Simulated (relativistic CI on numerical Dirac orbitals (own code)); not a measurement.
## Sensitivity of the levels of No50+ to α and to the nuclear radius

Calculated at this level of theory: Dirac-Coulomb-Breit CI, orbitals from a KLI potential per configuration, derivatives by finite differences, unscaled Slater integrals, QED left out (own radial code, finite nucleus).

Configuration list (outside the closed core [Kr] 4d10): 4f⁶, 4f⁵5s, 4f⁴5s². Levels of other configurations are missing.

With x = (α/α₀)² − 1 an excitation energy changes as ω = ω₀ + qx; K = 2q/ω₀ is the relative enhancement. Terms are leading LS components, so labels can repeat. The field-shift factor is F = δν/δ⟨r²⟩ for the transition from the lowest level.

Lowest level 4f⁶ ³P0.

| Level | ω₀ (cm⁻¹) | q (cm⁻¹) | K | F (GHz/fm²) |
| --- | --- | --- | --- | --- |
| 4f⁶ ⁵D1 | 160089 | 189500 | 2.37 | 35.5 |
| 4f⁶ ⁷F2 | 229784 | 213900 | 1.86 | 42.2 |
| 4f⁶ ³H6 | 232825 | 180100 | 1.55 | 37.4 |
| 4f⁶ ⁷F3 | 258799 | 209100 | 1.62 | 42.6 |
| 4f⁶ ⁵G4 | 279297 | 210800 | 1.51 | 43.8 |
| 4f⁶ ³H5 | 283456 | 206400 | 1.46 | 43.3 |
| 4f⁶ ⁷F0 | 347449 | 375300 | 2.16 | 71.5 |
| 4f⁶ ⁷F2 | 362931 | 346900 | 1.91 | 67.8 |
| 4f⁶ ⁵G6 | 385413 | 372000 | 1.93 | 73 |
| 4f⁶ ⁷F3 | 392607 | 373600 | 1.9 | 73.2 |
| 4f⁶ ⁷F1 | 409794 | 390400 | 1.91 | 76.4 |
| 4f⁶ ⁷F4 | 413549 | 378700 | 1.83 | 74.9 |
| 4f⁶ ⁵L7 | 413615 | 363600 | 1.76 | 72.9 |
| 4f⁶ ⁷F5 | 420380 | 375500 | 1.79 | 74.8 |
| 4f⁶ ³M10 | 432507 | 354900 | 1.64 | 72.9 |
| 4f⁶ ³H5 | 435886 | 365100 | 1.68 | 73.9 |
| 4f⁶ ⁵D2 | 439892 | 380400 | 1.73 | 76.2 |
| 4f⁶ ³K8 | 442725 | 364100 | 1.64 | 74.4 |
| 4f⁶ ³F3 | 453088 | 377500 | 1.67 | 76.3 |
| 4f⁶ ⁵H4 | 455127 | 377200 | 1.66 | 76.4 |
| 4f⁶ ⁵G2 | 460553 | 376800 | 1.64 | 76.4 |
| 4f⁶ ³M9 | 463439 | 367200 | 1.58 | 75.8 |
| 4f⁶ ³H6 | 466711 | 378200 | 1.62 | 77.3 |

At this charge energies of transitions that change n are usually good to better than 1 %, and those within a shell (Δn = 0) to a few per cent.
